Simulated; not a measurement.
Valence configurations of neutral rutherfordium (all share [Rn]). Calculated with a radial shooting solver on a logarithmic mesh with Libxc functionals: scalar-relativistic Kohn-Sham, PBE, spin-unpolarised, spherical densities, finite nucleus; Fermi nuclear charge, rms radius 5.95 fm (estimated from 0.836 A^(1/3) + 0.57 fm). Energies are relative to 5f14 6d2 7s2; eigenvalues in eV.

valence,E (eV),e(5f),e(6d),e(7p),e(7s)
5f14 6d2 7s2,0.000,-17.513,-2.150,-,-5.833
5f14 6d2 7p2,10.042,-21.024,-4.780,-2.613,-
5f14 6d1 7s2 7p1,1.473,-20.395,-4.060,-2.039,-7.335
5f13 6d3 7p2,28.385,-26.149,-5.834,-2.675,-
5f13 6d3 7s2,17.537,-22.602,-3.027,-,-6.221
5f14 6d1.5 7s2 7p0.5,0.602,-18.909,-3.084,-1.624,-6.585
5f13 6d1.5 7s2 7p1.5,21.678,-27.339,-6.269,-2.533,-8.623
5f13 6d2 7s1.5 7p1.5,22.890,-26.624,-5.887,-2.466,-8.394
5f14 6d3 7s1,3.731,-16.846,-1.888,-,-5.673
5f13 6d2 7s2 7p1,19.975,-25.718,-5.184,-2.112,-7.849

NIST lists [Rn] 5f14 6d2 7s2 as the ground configuration; this level of theory agrees among the configurations tried. The energies are those of spherical spin-averaged densities, not of single terms.

Time and hardware: 10 timed runs behind this needed 0.24 to 0.3 s of wall time each (median 0.29 s), on one thread (processor not recorded).
